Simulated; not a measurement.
Values are calculated unless marked as measured or tabulated.
Species: Ac40+. Configuration: [Kr] 4d10 4f3. Level of theory: Dirac Kohn-Sham, PBE, spin-unpolarised, spherical densities, point nucleus; open shells fill j = l - 1/2 first (a radial shooting solver on a logarithmic mesh with Libxc functionals).

Radial electron density D(r) = 4 pi r^2 rho(r):

```
   r/bohr * D(r) (the largest magnitude, 171, reaches the edge; | marks zero)
 0.001217 |       *
 0.001384 |         *
 0.001572 |          *
 0.001787 |            *
 0.002031 |              *
 0.002309 |                 *
 0.002624 |                   *
 0.002982 |                      *
 0.003389 |                         *
 0.003852 |                            *
 0.004343 |                               *
 0.004936 |                                  *
  0.00561 |                                     *
 0.006377 |                                       *
 0.007247 |                                         *
 0.008237 |                                          *
 0.009362 |                                           *
  0.01064 |                                          *
  0.01209 |                                         *
  0.01374 |                                        *
  0.01562 |                                      *
  0.01775 |                                     *
  0.02018 |                                     *
  0.02293 |                                       *
  0.02607 |                                         *
  0.02963 |                                             *
  0.03367 |                                                 *
  0.03827 |                                                    *
  0.04349 |                                                      *
  0.04943 |                                                     *
  0.05618 |                                                  *
  0.06386 |                                               *
  0.07258 |                                            *
  0.08249 |                                            *
  0.09375 |                                              *
   0.1066 |                                                 *
   0.1211 |                                                   *
   0.1376 |                                                *
   0.1564 |                                         *
   0.1778 |                                *
   0.2021 |                          *
   0.2297 |                        *
    0.259 |                         *
   0.2943 |                           *
   0.3345 |                          *
   0.3802 |                     *
   0.4321 |              *
   0.4911 |       *
   0.5582 |   *
   0.6344 |*
    0.721 *
   0.8195 *
   0.9314 *
    1.059 *
    1.203 *
```

D(r) has 4 maxima, at r = 0.00936, 0.0442, 0.120, 0.304 bohr, and minima at 0.0189, 0.0786, 0.230 bohr, inside which lie 2.06, 11.05, 29.64 electrons.

Time and hardware: the run behind this took 0.18 s on one thread (processor not recorded).
